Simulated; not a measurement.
Task: Valence configurations of Rg (all share [Rn]). Calculated with a radial shooting solver on a logarithmic mesh with Libxc functionals: scalar-relativistic Kohn-Sham, SCAN, spin-polarised, spherical densities, finite nucleus; open shells are filled with parallel spins first (spin-orbit coupling, left out, can overturn this in heavy ions); meta-GGA in the generalised Kohn-Sham scheme; Fermi nuclear charge, rms radius 6.05 fm (estimated from 0.836 A^(1/3) + 0.57 fm). Order these by energy: 5f13 6d9 7s2 7p1; 5f14 6d10 7p1; 5f14 6d9 7s2; 5f14 6d9 7s1 7p1; 5f13 6d10 7s1 7p1; 5f13.5 6d9 7s1.5 7p1; 5f13.5 6d10 7s0.5 7p1; 5f13.5 6d10 7s1 7p0.5; 5f13 6d10 7s2; 5f14 6d10 7s1.

Result: From the lowest, in eV above it: 5f14 6d9 7s2 0.000; 5f14 6d10 7s1 1.883; 5f14 6d9 7s1 7p1 8.010; 5f14 6d10 7p1 10.243; 5f13.5 6d10 7s1 7p0.5 34.225; 5f13.5 6d9 7s1.5 7p1 37.493; 5f13.5 6d10 7s0.5 7p1 38.578; 5f13 6d10 7s2 60.368; 5f13 6d9 7s2 7p1 68.598; 5f13 6d10 7s1 7p1 68.606. A standard periodic table (an extrapolation for this element) lists [Rn] 5f14 6d10 7s1 as the ground configuration; this level of theory puts 5f14 6d9 7s2 lower, by 1.883 eV. The energies are those of spherical high-spin densities, not of single terms.

Time and hardware: 10 timed runs behind this took 0.36 to 0.38 s of wall time each (median 0.37 s), on one thread (processor not recorded).
